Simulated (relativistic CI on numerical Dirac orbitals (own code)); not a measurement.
Calculated at this level of theory: Dirac-Coulomb-Breit CI, orbitals from a KLI potential per configuration, model QED (radiative potential, 1s self-energy scaled to tabulated hydrogen-like ionisation energies), unscaled Slater integrals (own radial code, finite nucleus).

CI space (outside the closed core [Kr] 4d10): 4f¹⁴5s²5p⁴, 4f¹⁴5s5p⁵, 4f¹⁴5s²5p³5d, 4f¹⁴5p⁶, 4f¹⁴5s²5p³5f, 4f¹⁴5s5p⁴5d, 4f¹⁴5s²5p³5g, 4f¹⁴5s5p⁴5f, 4f¹⁴5s²5p²5d5f, 4f¹⁴5s5p⁴5g, 4f¹³5s²5p⁵, 4f¹⁴5p⁵5d, 4f¹⁴5s²5p³6s, 4f¹⁴5s5p³5d², 4f¹⁴5s²5p³6p, 4f¹⁴5p⁵5f, 4f¹⁴5s²5p²5f6s, 4f¹⁴5p⁵6s, 4f¹⁴5s5p³5d6s, 4f¹⁴5s5p⁴6s, 4f¹⁴5s²5p³6d, 4f¹³5s²5p⁴5d, 4f¹⁴5s²5p²5d², 4f¹⁴5s²5p5d³, 4f¹⁴5s²5p5d²5f, 4f¹⁴5s5p²5d³, 4f¹⁴5s²5p5d²5g, 4f¹⁴5s5p²5d²5f, 4f¹⁴5p⁴5d², 4f¹⁴5p³5d³, 4f¹⁴5p³5d²5f, 4f¹⁴5p³5d²5g, 4f¹⁴5s²5p²6s², 4f¹⁴5s²5p5d6s², 4f¹⁴5s²5p5f6s², 4f¹⁴5s5p²5d6s², 4f¹⁴5s²5p5g6s², 4f¹⁴5s5p²5f6s². Double excitations out of closed p, d and f shells are left out; levels of such configurations are missing from the list, as are those of other unlisted configurations, and high levels can miss mixing partners. These lack a partner that the ground configuration has and come out too high: 4f¹³5s²5p⁴5d, 4f¹⁴5s5p⁴5g, 4f¹⁴5s²5p³6s, 4f¹⁴5s²5p³6p, 4f¹⁴5s5p⁴6s.

At this charge energies of transitions that change n are usually good to better than 1 %, and those within a shell (Δn = 0) to a few per cent.

Outline of the computed level scheme of Sg XLI. Lowest level of each configuration: 4f¹⁴5s²5p⁴ ³P2 at 0.000 eV; 4f¹⁴5s²5p³5d ³D°2 at 147.252 eV; 4f¹⁴5s5p⁵ ³P°2 at 280.344 eV; 4f¹⁴5s²5p²5d² ³F2 at 298.459 eV; 4f¹⁴5s²5p³5f ³G3 at 367.660 eV.

Some strong electric-dipole decays among the lowest 45 levels: 4f¹⁴5s²5p³5d ³P°1 → 4f¹⁴5s²5p⁴ ³P2 (6.0e+12 s⁻¹); 4f¹⁴5s²5p³5d ³D°1 → 4f¹⁴5s²5p⁴ ¹S0 (5.3e+12 s⁻¹); 4f¹⁴5s²5p³5d ³P°2 → 4f¹⁴5s²5p⁴ ³P2 (5.3e+12 s⁻¹); 4f¹⁴5s²5p³5d ³D°3 → 4f¹⁴5s²5p⁴ ³P2 (4.9e+12 s⁻¹); 4f¹⁴5s5p⁵ ¹P°1 → 4f¹⁴5s²5p⁴ ³P2 (1.7e+12 s⁻¹); 4f¹⁴5s²5p³5f ³G4 → 4f¹⁴5s²5p³5d ³F°3 (1.3e+12 s⁻¹); 4f¹⁴5s5p⁵ ³P°2 → 4f¹⁴5s²5p⁴ ³P2 (1.2e+12 s⁻¹); 4f¹⁴5s²5p³5d ³D°3 → 4f¹⁴5s²5p⁴ ³P2 (1.2e+12 s⁻¹).

LS names give the leading component of a level, which can be under half, so a name can repeat, a term be missing and a line seem to break the LS rules.

Time and hardware: the run behind this took 20 s of wall time on one thread of Arm Neoverse V2. The host was shared, so the time is rough.
